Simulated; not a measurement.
A set of 12 reactions (bond dissociation), with CCSD(T)/CBS values in kJ/mol:

| reaction | ΔE |
| --- | --- |
| `B[O][GeH2][CH3]` → `[CH3][GeH2]`• + `B[O]`• | 399.8 |
| `CO[SiH](O)[SiH3]` → `C[O]`• + `O[SiH][SiH3]`• | 506.8 |
| `CC[O][Zn][Cl]` → `CC[O]`• + `[Cl][Zn]`• | 367.9 |
| `O[SiH]([SiH3])[GaH2]` → `[GaH2]`• + `O[SiH][SiH3]`• | 301.1 |
| `[OH][GeH2][I]` → `[GeH2][I]`• + `[OH]`• | 447.2 |
| `BC` → `[BH2]`• + `[CH3]`• | 461.1 |
| `[SiH3][SiH2][SiH2][SiH2][SiH2][SiH3]` → 2 `[SiH2][SiH2][SiH3]`• | 327.7 |
| `FC(F)O[SiH3]` → `[O]C(F)F`• + `[SiH3]`• | 525.3 |
| `FC(F)[SiH3]` → `F[CH]F`• + `[SiH3]`• | 350.3 |
| `[OH][GeH2][SiH2]S` → `[OH][GeH2]`• + `[SiH2]S`• | 318.5 |
| `O[Si](O)([SiH3])Br` → Br• + `O[Si](O)[SiH3]`• | 441.5 |
| `C[SiH](F)[O][AlH2]` → `[O][AlH2]`• + `C[SiH]F`• | 618.6 |

Program: an electronic-structure code. Geometries: PBE0-D4/def2-TZVP. ΔE: electronic, gas phase. CBS: MP2 limit from def2 TZ/QZ plus the TZ coupled-cluster correction, frozen cores. Small cases extrapolate CCSD(T) itself. Functionals use def2-TZVPP. B3LYP here is the variant with VWN-RPA as its local correlation; programs differ in this. Open shells (•) are unrestricted, without spin–orbit coupling. Spin–orbit coupling would lower the free atoms: clearly for Br. Elements past krypton have def2 core potentials. For Br, Ga, Ge, I outer-core shells are correlated without core-valence functions, so the limit isn't a true one: a few kJ/mol of doubt a bond, and 10 to 20 or more in all where bonds break to atoms. Scalar relativity is left out up to krypton. One conformer a species, not always the lowest.

**Question.** Give the mean, mean absolute and largest difference (level minus CCSD(T)/CBS, kJ/mol) for: PBE-D4, r2SCAN-D4, B3LYP-D4, ωB97X-V, r2SCAN, PBE0, HF/def2-TZVPP, MP2/def2-TZVPP, SCS-MP2/def2-TZVPP, CCSD/def2-TZVPP, CCSD(T)/def2-TZVPP, HF/def2-QZVPP, MP2/def2-QZVPP, SCS-MP2/def2-QZVPP. (An estimate is asked.)

**Answer.** The calculation gave: 
```
             level    mean  mean absolute  largest
            PBE-D4   -30.1           30.6    -55.5
         r2SCAN-D4   -35.7           35.7    -52.1
          B3LYP-D4   -31.0           31.0    -48.2
           ωB97X-V    -9.2           11.2    -20.7
            r2SCAN   -38.0           38.0    -54.2
              PBE0   -34.4           34.4    -48.2
     HF/def2-TZVPP  -127.2          127.2   -172.8
    MP2/def2-TZVPP     9.7           14.6     39.0
SCS-MP2/def2-TZVPP     1.9            9.6     30.0
   CCSD/def2-TZVPP   -23.0           23.0    -33.7
CCSD(T)/def2-TZVPP   -14.4           14.4    -20.9
     HF/def2-QZVPP  -127.2          127.2   -168.6
    MP2/def2-QZVPP    18.0           18.5     44.9
SCS-MP2/def2-QZVPP    10.9           12.2     36.5
```

The largest T1 diagnostic in the set is 0.040, for `B[O]`• (customary mark 0.045).

CCSD(T)/CBS is a level of theory with its own doubt, and the functionals carry their triple-zeta basis error, so these figures describe this set and don't rank the functionals.

Wall-clock times of runs on species here (2 to 20 atoms): PBE-D4/def2-TZVPP single point (32 runs), 0.45 to 6 s each on 2 to 4 threads, plus one NVIDIA H100 GPU for one of the runs; B3LYP-D4/def2-TZVPP single point (32 runs), 0.36 to 13 s each on 2 to 4 threads, plus one NVIDIA H100 GPU for one of the runs; wB97X-V/def2-TZVPP single point (32 runs), 0.86 to 26 s each on 2 to 4 threads, plus one NVIDIA H100 GPU for one of the runs; CCSD(T)/def2-QZVPP single point (8 runs), 2.7 to 53 s each on 2 threads, plus one NVIDIA H100 GPU for one of the runs; PBE0-D4/def2-TZVP relaxation (32 runs), 1.4 to 79 s each on 2 to 4 threads, plus one NVIDIA H100 GPU for one of the runs; PBE0-D4/def2-TZVP vibrational analysis (27 runs), 1.7 s to 4.1 min each on 2 to 4 threads. They ran on various AMD EPYC, Arm Neoverse and Intel Xeon processors (where recorded). Some hosts and some GPUs were shared with other jobs. The program was a development build.
